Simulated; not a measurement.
C₂H₁₀OSi, closed shell: a saddle search.

in.yaml

```yaml
crystal:
  periodic: [false, false, false]
  atoms:
    - {symbol: Si, position_ang: [-0.122600, 0.212200, 0.187200]}
    - {symbol: H, position_ang: [1.616100, -0.423900, -0.322100]}
    - {symbol: C, position_ang: [-0.554500, -1.516600, 0.834500]}
    - {symbol: C, position_ang: [-0.486000, 0.643200, -1.622700]}
    - {symbol: H, position_ang: [-1.153000, 1.042100, 0.889300]}
    - {symbol: H, position_ang: [1.956600, 0.478000, 0.465100]}
    - {symbol: O, position_ang: [1.202200, 1.113200, 1.003900]}
    - {symbol: H, position_ang: [-1.624100, -1.620500, 0.975400]}
    - {symbol: H, position_ang: [-0.079100, -1.701000, 1.792000]}
    - {symbol: H, position_ang: [-0.234500, -2.296700, 0.154600]}
    - {symbol: H, position_ang: [-1.547100, 0.800500, -1.777100]}
    - {symbol: H, position_ang: [0.025200, 1.554500, -1.913300]}
    - {symbol: H, position_ang: [-0.167800, -0.140500, -2.299000]}
    - {symbol: H, position_ang: [1.168600, 1.855500, 1.632300]}
basis:
  gaussian: {orbitals: def2-SVP}
hamiltonian: {xc: pbe0, dispersion: d4}
saddle:
  max_steps: 4
  mode_guess:
    - [-0.0928, 0.2209, 0.1927]
    - [0.3352, 0.1432, 0.0945]
    - [0.0634, 0.0736, -0.0030]
    - [0.0609, -0.0027, 0.0708]
    - [-0.1556, 0.0498, 0.0402]
    - [-0.0925, -0.6088, -0.5173]
    - [-0.1469, 0.0258, 0.0024]
    - [0.0538, 0.0427, -0.0421]
    - [-0.0009, 0.0157, 0.0095]
    - [0.0392, 0.0623, -0.0050]
    - [0.0517, -0.0296, 0.0477]
    - [0.0136, -0.0002, 0.0075]
    - [0.0233, -0.0135, 0.0620]
    - [-0.1523, 0.0211, 0.0401]
```

Run by:

```bash
dft run in.yaml --threads 8 --pin off --events-out ev --progress --plain --max-ram 19148MiB
```

The run's output:

```
Functional definition: PBE0
  name "PBE0"
  cite "Adamo & Barone, J. Chem. Phys. 110, 6158 (1999) doi:10.1063/1.478522"
  cite "Perdew, Burke & Ernzerhof, Phys. Rev. Lett. 77, 3865 (1996) doi:10.1103/PhysRevLett.77.3865"
  parent pbe
  parameter a = 0.25
  parameter kappa = 0.804
  parameter beta = 0.06672455060314922
  exchange = (1 - a)*pbe_x(kappa = kappa, mu = beta*pi^2/3) + a*exact_x
  correlation = pbe_c(beta = beta)
1192 factors; integrals over basis functions are off by at most 3.4e-4 eV
mean field evaluation 1: about -12137.1125 eV, gradient 6.5e1 eV
mean field evaluation 2: about -12134.0705 eV, gradient 7.4e1 eV
mean field evaluation 4: about -12146.3990 eV, gradient 3.2e0 eV
mean field evaluation 8: about -12146.4280 eV, gradient 5.8e-2 eV
mean field evaluation 16: about -12146.4280 eV, gradient 9.9e-6 eV
mean field -12146.42803560 eV, -446.3729971636 hartree, gradient 9.9e-6 eV, S^2 0.000000; 0 other end points of the search recorded, 0 dependent functions left out
the calculation of the forces begins
reference -12146.42806466 eV, -446.3729982316 hartree; 22, 22 occupied and 88, 88 virtual orbitals, 1192 factors
these checks for a lower state are left out or cut short: stability, starts, cluster_reference, orbital_swaps, neighbouring_geometries, increment
1192 factors; integrals over basis functions are off by at most 3.4e-4 eV
mean field -12146.43395664 eV, -446.3732147579 hartree, gradient 9.7e-7 eV, S^2 0.000000; 0 other end points of the search recorded, 0 dependent functions left out
the calculation of the forces begins
reference -12146.43398571 eV, -446.3732158262 hartree; 22, 22 occupied and 88, 88 virtual orbitals, 1192 factors
these checks for a lower state are left out or cut short: stability, starts, cluster_reference, orbital_swaps, neighbouring_geometries, increment
1192 factors; integrals over basis functions are off by at most 3.4e-4 eV
mean field -12146.43630296 eV, -446.3733009837 hartree, gradient 1.8e-6 eV, S^2 0.000000; 0 other end points of the search recorded, 0 dependent functions left out
the calculation of the forces begins
reference -12146.43633198 eV, -446.3733020500 hartree; 22, 22 occupied and 88, 88 virtual orbitals, 1192 factors
saddle step   1: F+E_penalty+E_count = -12146.64995689 eV  max|allowed force component| = 6.645e-1 eV/Å  curvature = -9.7917 eV/Å²  mode residual = 1.79e0 eV/Å²  Δτ_max = 0.0000 Å  (1 rotations, 3 force calls, 58 SCF iters)  cluster: 3 rotations left out, max|force component along them| = 3.575e-8 eV/Å
saddle step   2: F+E_penalty+E_count = -12146.72137569 eV  max|allowed force component| = 8.587e-1 eV/Å  curvature = -7.9340 eV/Å²  mode residual = 1.82e0 eV/Å²  Δτ_max = 0.1172 Å  (1 rotations, 3 force calls, 54 SCF iters)  cluster: 3 rotations left out, max|force component along them| = 1.272e-7 eV/Å
saddle step   3: F+E_penalty+E_count = -12146.72988078 eV  max|allowed force component| = 5.725e-1 eV/Å  curvature = -7.9316 eV/Å²  mode residual = 7.18e-1 eV/Å²  Δτ_max = 0.0696 Å  (1 rotations, 3 force calls, 51 SCF iters)  cluster: 3 rotations left out, max|force component along them| = 6.331e-8 eV/Å
saddle step   4: F+E_penalty+E_count = -12146.73844387 eV  max|allowed force component| = 4.415e-1 eV/Å  curvature = -7.8795 eV/Å²  mode residual = 4.83e-1 eV/Å²  Δτ_max = 0.0104 Å  (1 rotations, 3 force calls, 55 SCF iters)  cluster: 3 rotations left out, max|force component along them| = 5.083e-9 eV/Å
Error: the saddle search did not converge after 4 steps: max|allowed force component| = 4.42e-1 eV/Å (threshold 5.0e-2). At the last step the curvature along the mode is -7.880 eV/Å² (extrapolated from the last rotation, not read by a force call), negative, as on the way to a saddle point. To go on, set a larger `saddle.max_steps` (a set value also replaces the default of 250 for a search that goes on from a second negative curvature), or search again from the last step's geometry and mode. Where this run's directory can be resumed (`checkpoint.write`), a resume goes on for up to `saddle.max_steps` more
F+E_penalty+E_count at the last step = -12146.73844387 eV
to start another search from the last step: its geometry and its mode (saddle.mode_guess, Cartesian):
  atoms:
    - { symbol: Si, position_ang: [-0.11130956, 0.19255150, 0.17100545] }
    - { symbol: H, position_ang: [1.57769064, -0.38415948, -0.27414353] }
    - { symbol: C, position_ang: [-0.56349865, -1.53306858, 0.79941305] }
    - { symbol: C, position_ang: [-0.49495149, 0.60820938, -1.63347762] }
    - { symbol: H, position_ang: [-1.09080091, 1.07234642, 0.91768842] }
    - { symbol: H, position_ang: [1.90854200, 0.50324925, 0.48585621] }
    - { symbol: O, position_ang: [1.20377705, 1.14450977, 1.03136838] }
    - { symbol: H, position_ang: [-1.65480421, -1.61028950, 0.96797571] }
    - { symbol: H, position_ang: [-0.06627116, -1.70240458, 1.77163877] }
    - { symbol: H, position_ang: [-0.23344206, -2.33148275, 0.11328663] }
    - { symbol: H, position_ang: [-1.57849347, 0.79187044, -1.76527095] }
    - { symbol: H, position_ang: [0.03268436, 1.53941280, -1.90864971] }
    - { symbol: H, position_ang: [-0.16186596, -0.18092719, -2.32866625] }
    - { symbol: H, position_ang: [1.23274344, 1.89018251, 1.65207544] }
  mode_guess:
    - [-0.07622966, 0.22275570, 0.18710728]
    - [0.35534980, 0.13875801, 0.11005622]
    - [0.06618560, 0.06429366, -0.00159151]
    - [0.06035000, 0.00300407, 0.06224109]
    - [-0.16525670, 0.05627409, 0.04576852]
    - [-0.13580197, -0.60000441, -0.51163320]
    - [-0.08461703, 0.02944673, 0.01206006]
    - [0.04912447, 0.03959878, -0.03433801]
    - [0.00607934, 0.00618938, 0.01380715]
    - [0.03343261, 0.05214170, -0.00888673]
    - [0.04557760, -0.02416155, 0.04284654]
    - [0.01304278, 0.00648707, 0.00197156]
    - [0.02350783, -0.00976256, 0.05371905]
    - [-0.19074465, 0.01497932, 0.02687198]


[the SCF lines of later steps are left out]
```

Hardware: 8 CPU threads of an Arm Neoverse V2, shared host. Wall time 7 s; peak host memory 0.61 GiB.


The run did not converge within its limit. Four steps were allowed, too few from this start.